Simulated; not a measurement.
Starting geometry of a relaxation: [Li(Me)]+, multiplicity 4.

```xyz
5

Li    -1.2465    -0.7390    -1.0276
C      0.1084     0.0766     0.0576
H      0.6851    -0.7055     0.6132
H     -0.3441     0.7328     0.8290
H      0.7971     0.6351    -0.4721
```
Charge +1, spin multiplicity 4.

Calculation: PBE0/def2-TZVP, unrestricted.

After 48 energy evaluations the energy has fallen by 600.0 kJ/mol and it ends as a complex of CH2Li + H (closest contact H3···H4 2.5 Å, total charge +1). Against the intended bonding: No longer counted as bonds: C2–H3 (1.12 → 3.54 Å). The end point (Cs): minimum of the loosely bound pieces.

Final geometry:
```xyz
5

Li    -1.6185    -0.6936    -1.3382
C      0.0063     0.5577    -0.4337
H      1.0671    -1.3797     2.3338
H      0.4033     0.0422     0.4331
H      0.1418     1.4734    -0.9949
```

At this level the state lies 479.7 kJ/mol above the end found at multiplicity 2. At the end point <S²> = 3.76. Which piece holds the charge and spin is not read from the run. Distances between the pieces and their soft modes are only loosely converged. Bonds are judged by distance (1.2 times the sum of covalent radii, 1.32 for bridging hydrogen, 1.5 where pieces are held stiffly; atoms across a flat four-ring of two O, N, S or halogen bridges, and doubly bridged s-block atoms, are not joined).
